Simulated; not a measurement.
Spin states of [BH2]+, started from a rough xTB geometry. Each multiplicity (1, 3) was relaxed separately, from its own r2SCANh/def2-TZVP geometry; that of the singlet:

```xyz
3

B      0.0000     0.0000    -0.0001
H     -1.1753    -0.0118     0.0346
H      1.1752     0.0117    -0.0346
```

Charge 1. Energies are electronic, without zero-point terms. Only these multiplicities were tried. The multiplicity alone is fixed; the spatial state is the one that the search reached.

Q: What spin state does frozen-core CCSD(T)/def2-TZVP (restricted for the singlet, unrestricted otherwise) prefer here?

A: Singlet < triplet. The singlet lies lowest; the triplet follows 96.1 kcal/mol above it.

```csv
state,ΔE (kcal/mol),<S²> of the reference,point group,bonding,Hessian
singlet,0.0,0.00,D∞h,"same bonds, linear",minimum
triplet,96.1,2.01,C2v,"same bonds, bent, 69°, with the ligands H···H only 1.47 Å apart",minimum
```

- singlet: distances B1–H2 1.177 Å, B1–H3 1.177 Å; angles at B1 180°.
- triplet: distances B1–H2 1.292 Å, B1–H3 1.292 Å; angles at B1 69°.
